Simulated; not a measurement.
Reaction (cleavage of the B–B bond): `FB(Cl)B1O[SiH]1F` + `OC(F)(F)F` → `FB(Cl)OC(F)(F)F` + `F[SiH]1BO1`

Gas-phase electronic energies from the program, PBE0-D4/def2-TZVP geometries. CCSD(T)/CBS is the MP2 limit (def2-TZVPP, def2-QZVPP) plus CCSD(T) − MP2 in def2-TZVPP, frozen cores. Functionals use def2-TZVPP. One conformer a species, not always the lowest.

`FB(Cl)B1O[SiH]1F`:

Cartesian coordinates in Å:
```
F 1.635 1.668 1.677
B 1.189 1.386 0.470
Cl 1.521 2.530 -0.815
B 0.241 0.040 0.137
O 0.455 -1.224 -0.315
Si -1.248 -1.084 -0.193
F -1.969 -1.167 -1.607
H -1.825 -2.149 0.647
```

`OC(F)(F)F`:

Cartesian coordinates in Å:
```
O -0.776 -0.745 0.181
C 0.159 0.215 0.137
F 1.358 -0.260 -0.228
F 0.267 0.749 1.339
F -0.148 1.184 -0.735
H -0.861 -1.142 -0.693
```

`FB(Cl)OC(F)(F)F`:

```xyz
8

F     1.557   -1.037   -0.255
B     0.402   -0.909   -0.865
Cl    0.041   -1.851   -2.277
O    -0.550   -0.039   -0.415
C    -0.394    0.753    0.676
F     0.633    1.584    0.531
F    -0.195    0.035    1.776
F    -1.494    1.465    0.830
```

`F[SiH]1BO1`:

Cartesian coordinates in Å:
```
F 1.107 0.521 1.655
Si 0.594 0.436 0.151
B -0.552 -0.926 -0.466
O -1.106 0.197 0.049
H 1.014 1.690 -0.501
H -1.056 -1.917 -0.887
```

```csv
level,ΔE (kcal/mol)
PBE0-D4,-24.8
revPBE,-21.7
r2SCANh,-26.9
MP2/def2-SVP,-30.7
MP2/def2-TZVPP,-27.7
SCS-MP2/def2-QZVPP,-28.0
HF/CBS(def2),-31.1
MP2/CBS(def2),-27.6
```

Q: What does CCSD(T)/CBS give? (Estimate.)

A: Computed: -26.9 kcal/mol. The listed levels differ from it by 2.1, 5.2, 0.0, -3.8, -0.8, -1.1, -4.2, -0.7 kcal/mol.

Largest T1 diagnostic among the species: 0.015.

At CCSD(T), def2-SVP lies −2.8 kcal/mol from the extrapolated value and def2-TZVPP −0.1 kcal/mol. In def2-TZVPP, CCSD(T) changes the Hartree–Fock value by +3.7 kcal/mol (the triples alone add +0.6 kcal/mol) and MP2 changes it by +3.0 kcal/mol. From BLYP to BHLYP (50 % exact exchange), in def2-TZVPP and without D4, ΔE moves by −4.1 kcal/mol.

CCSD(T)/CBS has its own doubt, a few kJ/mol and more with outer-core shells, so smaller differences from it don't rank the levels.

Wall times of runs on species here (6 to 8 atoms): CCSD(T)/def2-SVP single point (4 runs), 1.5 to 9.1 s each on 2 to 4 threads, plus one NVIDIA H100 GPU for one of the runs; MP2/def2-QZVPP single point (4 runs), 2.5 to 32 s each on 2 to 4 threads, plus one NVIDIA H100 GPU for one of the runs; PBE0-D4/def2-TZVP relaxation (4 runs), 16 to 77 s each on 2 to 4 threads, plus one NVIDIA H100 GPU for one of the runs; PBE0-D4/def2-TZVP vibrational analysis (4 runs), 60 s to 2.5 min each on 2 to 4 threads, plus one NVIDIA H100 GPU for one of the runs. They ran on AMD EPYC 7R13 or Arm Neoverse V1 (where recorded). Some hosts and some GPUs were shared, and the program was a development build.
